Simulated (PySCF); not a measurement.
PySCF was given this input:
```python
from pyscf import gto, scf, dft

mol = gto.M(
    atom='''
C     0.00000000    0.00000000    0.00000000
''',
    basis='aug-cc-pvdz',
    charge=1,
    spin=1,
    verbose=4,
)

mf = dft.UKS(mol)
mf.xc = 'camb3lyp'
mf.kernel()
mf.analyze()
```

Task: What does this run give for the total energy, number of basis functions, <S^2>, HOMO energy?

Result: 
```yaml
total_energy: -37.4057 Eh
number_of_basis_functions: 23
"<S^2>": 0.752
HOMO energy: -21.44 eV
```

These values belong to the state on which the SCF converged, which isn't shown to be the lowest.
